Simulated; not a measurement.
Reactions of CH7GaN2, SMILES `[CH3][Ga]([NH2])[NH2]`.

Computed with an electronic-structure code on PBE0-D4/def2-TZVP structures; ΔE is electronic, products minus reactants. CBS: MP2 limit from def2 TZ/QZ plus the TZ coupled-cluster correction, frozen cores. This one scheme is used for every species. DFT in def2-TZVPP. B3LYP here is the variant with VWN-RPA as its local correlation; programs differ in this. Elements past krypton have def2 core potentials. For Br, Ga, I, In outer-core shells are correlated without core-valence functions, which leaves a few kJ/mol of doubt a bond. Scalar relativity is left out up to krypton. Each species was taken in one conformer, which may not be the lowest.

| reaction | B3LYP-D4 (kcal/mol) | PBE-D4 (kcal/mol) | ωB97M-V (kcal/mol) | CCSD/CBS(def2) (kcal/mol) |
| --- | --- | --- | --- | --- |
| `[CH3][Ga]([NH2])[NH2]` + `FC(Cl)(Br)I` → `[NH2][Ga]([NH2])[Br]` + `CC(F)(Cl)I` | -47.9 | -45.2 | -48.8 | -49.3 |
| `[CH3][Ga]([NH2])[NH2]` + `N=[CH][AlH][OH]` → `[CH3][Ga]([NH2])[OH]` + `N=[CH][AlH][NH2]` | 3.9 | 3.5 | 4.1 | 4.6 |
| `[CH3][Ga]([NH2])[NH2]` + `C[S][Al]([NH2])[F]` → `[NH2][Ga]([NH2])[NH2]` + `C[S][Al]([CH3])[F]` | 12.6 | 11.5 | 12.2 | 12.4 |
| `[CH3][Ga]([NH2])[NH2]` + HCl → `[NH2][Ga]([NH2])[Cl]` + CH₄ | -33.2 | -31.6 | -32.7 | -31.8 |
| `[CH3][Ga]([NH2])[NH2]` + `F[SiH3]` → `[CH3][GaH][NH2]` + `N[SiH2]F` | -9.6 | -9.9 | -10.4 | -8.1 |
| `[CH3][Ga]([NH2])[NH2]` + `N[SiH2]CCl` → `[CH3][Ga]([NH2])[Cl]` + `NC[SiH2]N` | -18.4 | -18.3 | -18.6 | -17.0 |
| `[CH3][Ga]([NH2])[NH2]` + `C[O][Al]([OH])[Cl]` → `C[O][Al]([Cl])[O]C` + `[NH2][GaH][NH2]` | 20.2 | 21.3 | 21.4 | 23.1 |
| `[CH3][Ga]([NH2])[NH2]` + `C[O][In]([OH])[SH]` → `[NH2][Ga]([NH2])[OH]` + `C[O][In]([CH3])[SH]` | -6.2 | -5.6 | -6.5 | -5.9 |
| `[CH3][Ga]([NH2])[NH2]` + `CB([SiH3])BCl` → `[NH2][Ga]([NH2])[Cl]` + `CBB(C)[SiH3]` | -10.2 | -9.5 | -10.1 | -9.1 |
| `[CH3][Ga]([NH2])[NH2]` + `CC(C)S` → `[CH3][Ga]([NH2])[SH]` + `CC(C)N` | -9.9 | -10.3 | -9.8 | -8.7 |

(1) Give the CCSD(T)/CBS values in the same order. (Estimate.)

Largest T1 diagnostic: 0.016, for `C[O][In]([OH])[SH]`.

Results:

(1) The program gave: -48.0, 4.6, 12.2, -31.5, -8.0, -16.6, 23.5, -5.6, -8.6, -8.4 kcal/mol.

Wall times of runs on species here (2 to 15 atoms): PBE-D4/def2-TZVPP single point (30 runs), 0.25 to 5.5 s each on 2 to 4 threads, plus one NVIDIA H100 GPU for 2 of the runs; PBE0-D4/def2-TZVP vibrational analysis (24 runs), 1.5 s to 2.4 min each on 2 to 4 threads, plus one NVIDIA H100 GPU for 2 of the runs. They ran on various AMD EPYC, Arm Neoverse and Intel Xeon processors (where recorded). Some hosts and some GPUs were shared, so the times are rough. The program was a development build.
